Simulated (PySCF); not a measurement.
Isomers C6H10F3P:

A. SMILES FC(F)(F)CCP1CCC1
B. `CC(C)=PCCC(F)(F)F`
C. `C(P(CC)CC)(F)=C(F)F`
D. SMILES FC(F)(F)P1CCCCC1

Spectrum 1. $^{13}$C{$^{1}$H} NMR (computed): δ 142.0 (C), 31.5 (CH2), 27.2 (CH2), 25.3 (CH2).

Spectrum 2. $^{13}$C{$^{1}$H} NMR (computed): δ 136.2 (C), 35.9 (CH2), 27.9 (CH2), 26.5 (CH2), 20.8 (CH2).

Spectrum 3. $^{13}$C{$^{1}$H} NMR (computed): δ 219.5 (C), 136.5 (C), 36.6 (CH2), 34.3 (CH3), 28.8 (CH3), 27.5 (CH2).

Spectrum 4. $^{13}$C{$^{1}$H} NMR (computed): δ 172.0 (C), 136.0 (C), 23.0 (CH2), 12.7 (CH3).

Non-relativistic, in vacuum, averaged over atoms made equivalent by symmetry, fast rotation or ring inversion, a single conformation. GFN2-xTB geometry; shielding tensors at PBE0/pcSseg-1 (GIAO); PySCF 2.14.

δ = σ(ref) − σ, references computed at the same level: TMS for $^{13}$C (σ = 186.93 ppm). Splittings of carbon signals by F and P are missing where no couplings were computed. Shifts are as computed. Against solution values, carbons near 30 ppm lie about +3 ppm off and those near 130 ppm about +5 ppm. Of 1211 compounds with measured shifts, 218 miss one by over three times the rms of a fit or turn the order of signals round; such compounds aren't used in these exercises.

Match each spectrum to its structure.

Answers

1–D, 2–A, 3–B, 4–C.

- Spectrum 1 (D): 4 $^{13}$C signals; δC 142.0 is a CF3 carbon; δC 31.5 is an sp3 CH2 in a ring.
- Spectrum 2 (A): 5 $^{13}$C signals; δC 136.2 is a CF3 carbon; δC 35.9 is an sp3 CH2.
- Spectrum 3 (B): 6 $^{13}$C signals; δC 136.5 is a CF3 carbon; δC 36.6 is an sp3 CH2.
- Spectrum 4 (C): 4 $^{13}$C signals; δC 136.0 is a fully substituted alkene carbon; δC 12.7 is a methyl carbon.

Cost: 4 timed runs behind this (PBE0/pcSseg-1 NMR shielding; inputs of 20 atoms) took 41 s to 3.2 min of wall time each, on one thread (processor not recorded).
